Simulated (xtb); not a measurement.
xtb input:

```bash
xtb mol.xyz --gfn 2 --ohess tight --chrg 0 --uhf 2
```
mol.xyz:
```
4

F     -0.83296762    -1.19948248    -0.20036379
As     0.01934330     0.03191291     0.68778837
F      1.43526717    -0.11453461    -0.24590201
F     -0.59582661     1.26751416    -0.24852571
```

### Question
What final total energy does it print?

### Answer
-16.48510 Eh (GFN2-xTB). This is triplet AsF3 (`--uhf 2`), not the singlet ground state. The energy is that of the optimised geometry, in which one F atom has moved far out from As, leaving a loosely bound AsF2···F.
